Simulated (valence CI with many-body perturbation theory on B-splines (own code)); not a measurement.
## Valence orbitals of Cn⁹⁷⁺

Computed by relativistic CI+MBPT: five valence electrons over a frozen Dirac-Fock core [Ne], a basis of 9 s, 9 p, 8 d, 6 f, 3 g, 1 h functions for each j, with the one-electron correlation potential Σ1 (screened to all orders), the two-electron term Σ2, the three-electron term Σ3, Breit, model QED; selected single and double excitations, second order for the rest (own B-spline code, finite nucleus).

The last digits are not significant, and no measured levels were compared; by estimate large intervals hold to a few tenths of a per cent, small ones and those within an open d or f shell to about a per cent. Among the levels kept, up to 620 cm⁻¹ of a level comes from second order outside the variational space, and about a tenth of that is noise between levels of different J, which matters for small intervals. The start configuration was taken from a lighter ion of the sequence.

These are the spectroscopic orbitals of the CI (the correlating ones are not listed), shaped by the core and the other valence electrons. h is the expectation value of the core's Dirac-Fock operator, without the valence repulsion; Σ1 is computed up to l = 3 at one energy for each symmetry, that of its lowest orbital but kept below the first core excitation, so for empty shells it is not the orbital's own correlation shift; Breit and QED include the response of the core.

```
Orbital  h (hartree)  Σ1 (cm⁻¹)  Breit (cm⁻¹)  QED (cm⁻¹)  ⟨r⟩ (bohr)
  3s1/2      -750.35     -10361        249213      211117      0.1014
  4s1/2      -398.45      -3407         91927       82066      0.1936
  5s1/2      -245.61      -1547         42539       39453      0.3169
  6s1/2      -166.17       -837         23378       21903      0.4706
  3p1/2      -739.27     -14630        421347       58112     0.09316
  4p1/2      -393.98      -4845        155959       22154      0.1864
  5p1/2      -243.42      -2222         70864       10658      0.3105
  6p1/2      -164.94      -1208         39012        5922      0.4651
  3p3/2      -624.91      -8346        150628       52432      0.1131
  4p3/2      -347.53      -3106         60239       21518      0.2134
  5p3/2      -220.31      -1501         36823       10788      0.3447
  6p3/2      -151.85       -841         20908        6157      0.5063
  3d3/2      -613.07     -11862        148402        95.2     0.09519
  4d3/2         -343      -3553         56798         999      0.1969
  5d3/2      -218.09      -1616         27682         697      0.3292
  3d5/2       -592.1      -8213         69328        8634      0.1006
  4d5/2      -333.95      -2411         25308        4332      0.2036
  5d5/2      -213.44      -1098         12916        2353      0.3373
  4f5/2      -331.82      -2462          5221       -1144      0.1757
  5f5/2      -212.37      -1221          3641        -561      0.3101
  4f7/2      -327.89      -2115          2016         892      0.1790
  5f7/2      -210.34      -1035          1378         480      0.3141
  5g7/2      -210.13                      116        -336      0.2750
  5g9/2      -208.95                     37.1         261      0.2775
```

Among the shells of the start configuration 3s2 3p3, Σ1 is largest in size for 3p1/2, where it is 0.0090 % of h.

Lowest root of each symmetry, sizes in configuration state functions:

```json
{"J": "1/2", "Parity": "even", "Roots": "6", "Reference": "52", "Variational": "39999", "Second order": "144499", "Change by selected CI (cm⁻¹)": "-40307", "Change by second order (cm⁻¹)": "-14"}
{"J": "3/2", "Parity": "even", "Roots": "8", "Reference": "82", "Variational": "39992", "Second order": "288510", "Change by selected CI (cm⁻¹)": "-51766", "Change by second order (cm⁻¹)": "-74"}
{"J": "5/2", "Parity": "even", "Roots": "8", "Reference": "84", "Variational": "39990", "Second order": "362726", "Change by selected CI (cm⁻¹)": "-50487", "Change by second order (cm⁻¹)": "-149"}
{"J": "7/2", "Parity": "even", "Roots": "4", "Reference": "59", "Variational": "40000", "Second order": "319517", "Change by selected CI (cm⁻¹)": "-43026", "Change by second order (cm⁻¹)": "-214"}
{"J": "9/2", "Parity": "even", "Roots": "2", "Reference": "36", "Variational": "39979", "Second order": "276593", "Change by selected CI (cm⁻¹)": "-41450", "Change by second order (cm⁻¹)": "-41"}
{"J": "1/2", "Parity": "odd", "Roots": "7", "Reference": "47", "Variational": "39995", "Second order": "113713", "Change by selected CI (cm⁻¹)": "-36914", "Change by second order (cm⁻¹)": "-30"}
{"J": "3/2", "Parity": "odd", "Roots": "10", "Reference": "74", "Variational": "39991", "Second order": "238977", "Change by selected CI (cm⁻¹)": "-42212", "Change by second order (cm⁻¹)": "-119"}
{"J": "5/2", "Parity": "odd", "Roots": "9", "Reference": "70", "Variational": "39994", "Second order": "317192", "Change by selected CI (cm⁻¹)": "-35567", "Change by second order (cm⁻¹)": "-453"}
{"J": "7/2", "Parity": "odd", "Roots": "6", "Reference": "53", "Variational": "40000", "Second order": "315777", "Change by selected CI (cm⁻¹)": "-49792", "Change by second order (cm⁻¹)": "-438"}
{"J": "9/2", "Parity": "odd", "Roots": "3", "Reference": "28", "Variational": "39994", "Second order": "253191", "Change by selected CI (cm⁻¹)": "-48139", "Change by second order (cm⁻¹)": "-106"}
```

Run time: the run behind this took 5.3 min of wall time on one thread of Arm Neoverse N1. The host was shared with other jobs.
